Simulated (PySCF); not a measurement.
Constitutional and geometric isomers with formula C2H10Si2. Isolated molecules, 0 K electronic values unless said otherwise. One relaxed conformer stands for each flexible species; it need not be the lowest. Strings in code marks are SMILES.

Calculation: PySCF with TPSSh-D3(BJ)/def2-TZVP. All candidates: neutral, multiplicity 1. Delta-SCF ions had no search for a lower state. Excitations are Tamm–Dancoff values on a coarser integration grid. The basis has no diffuse functions, so Rydberg states are missing or too high.

```yaml
vertical ionisation energy (Delta-SCF): 9.55 eV
brightest of the four lowest singlets (TDA): 7.70 eV
HOMO: -7.18 eV
```

Task: Name which member has these values.
A) `CC([SiH3])[SiH3]`
B) `[SiH3]CC[SiH3]` (Si–C–C–Si torsion 180°)
C) `C[SiH2][SiH2]C` (C–Si–Si–C torsion 180°)
D) `C[SiH2]C[SiH3]` (C–Si–C–Si torsion 59°)

Result: C, `C[SiH2][SiH2]C` (C–Si–Si–C torsion 180°). The others give `[SiH3]CC[SiH3]` (Si–C–C–Si torsion 180°): 9.74 eV, 7.66 eV, -7.38 eV; `C[SiH2]C[SiH3]` (C–Si–C–Si torsion 59°): 10.34 eV, 7.84 eV, -7.95 eV; `CC([SiH3])[SiH3]`: 10.03 eV, 7.32 eV, -7.66 eV
